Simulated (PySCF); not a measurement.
Coordinates in bohr (charge 0 multiplicity 1):
```
Lr   -1.2562    0.0000   -1.0306
O    -4.0596    0.0000    0.9876
I     3.1024    0.0000    1.9993
```

Method: PBE0/[Lr Stuttgart RSC 1997 with ECP60, O def2-SVP, I def2-SVP with ECP28], scalar-relativistic core potentials, density fitting, no spin–orbit coupling, PySCF.

This geometry of LrOI is a stationary point at this level.

**Question.** What is the point group?

**Answer.** Cs.

**Question.** Is it a minimum?

**Answer.** Yes: all harmonic wavenumbers are real.

**Question.** Which band is strongest in the infrared?

**Answer.** 846 cm⁻¹ (a'), 153 km/mol.

**Question.** Give the atomic charges and bond orders.

**Answer.** 
```csv
atom,Mulliken,Löwdin,polar tensor,Mayer order to Lr1
Lr1,0.77,-0.16,1.46,–
O2,-0.45,-0.21,-0.94,2.32
I3,-0.32,0.37,-0.52,1.17
```

**Question.** Give the ideal-gas entropy at 298.15 K and 1 bar by parts.

**Answer.** translation 183.7, rotation 119.0, vibration 23.3, spin 0.0; total 326.1 J/(mol K).

Only a few start shapes were tried, so a lower isomer may exist. Spin–orbit coupling, left out here, can matter for elements this heavy.

The PySCF run behind this (3 atoms in its input) took 71 s (wall time) on 4 threads (processor not recorded).
